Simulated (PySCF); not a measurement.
Structure problem from calculated spectra and properties.

Elements present: C, H, P and Si. Monoisotopic mass: 119.9980 u.

- UV, strongest line: among the 8 lowest singlet transitions: S6 at 6.78 eV (183 nm, f = 0.091) [TDDFT B3LYP/def2-SVPD]
- Rotational structure: rotational constants A, B, C: 2.881, 2.527, 1.456 GHz [GFN2-xTB]
- 13C NMR: chemical shifts (computed TMS as zero) by class: 12.8 (2 C) ppm [GIAO PBE0/pcSseg-1]
- NMR, other nuclei: isotropic shieldings of nuclei other than C and H, by class: 374 (2 Si), 676 (1 P) ppm [GIAO PBE0/pcSseg-1]
- Polarisability: 102.3 au [B3LYP/def2-SVPD]
- 1H NMR: chemical shifts (computed TMS as zero) by class: 4.52 (4 H), 1.09 (4 H), 0.21 (1 H) ppm [GIAO PBE0/pcSseg-1]

The electronic properties come from PySCF, for the isolated species, density fitting. Levels stand in brackets. The structure is a single GFN2-xTB conformer in the gas phase; no vibrational or solvent corrections. NMR classes are plain means over equivalent atoms (diastereotopic ones count apart unless rotation or inversion swaps them), as if these changed places fast.

Problem. Which formula fits the mass and the elements?

Solution. C2H9PSi2 (calculated 119.9980). No other formula that holds each of these elements comes within 0.0003 u with a fitting electron parity and a possible valence count.

Problem. What is the compound? Reason from the data.

Solution. Numbering: `[CH2:1]1[CH2:2][SiH2:3][PH:4][SiH2:5]1`. 2 carbons fall into 1 class: ring sp3 carbon bound to silicon [C1/C2] (12.8 ppm, 2 C). Hydrogen classes from least to most shielded: 4 H on 2 SiH2 silicons, Si3/Si5 (4.52 ppm, a mean of values up to 0.6 ppm apart in this geometry), 4 H on 2 like atoms (sp3 carbon bound to silicon), C1/C2 (1.09 ppm, a mean of values up to 0.9 ppm apart in this geometry), 1 H on a three-coordinate phosphorus, P4 (0.21 ppm). The other shieldings belong to: 374 ppm, SiH2 silicon [Si3/Si5]; 676 ppm, three-coordinate phosphorus [P4]. By its constants the optimised geometry is an asymmetric top. Structure: `C1C[SiH2]P[SiH2]1`. Computed isomers that give other values at the same levels: `[SiH3]/C=C/[SiH2]P` (13C chemical shifts (computed TMS as zero) by class: 155.8 (1 C), 154.0 (1 C) ppm); `C=C[SiH2]P[SiH3]` (rotational constant A: 3.258 GHz; this holds for the one conformer computed). The assignments are read from this structure; whether some other isomer fits the data as well wasn't checked.

Run times: 4 timed runs behind this (inputs of 14 atoms) took 15 to 31 s of wall time each, on one thread of Arm Neoverse N1 (where recorded). For example: TDDFT B3LYP/def2-SVPD, 19 s; PBE0/pcSseg-1 NMR shielding (2 runs), 15 to 29 s each. This isn't a like-for-like benchmark. Some hosts were shared, so the times are rough.
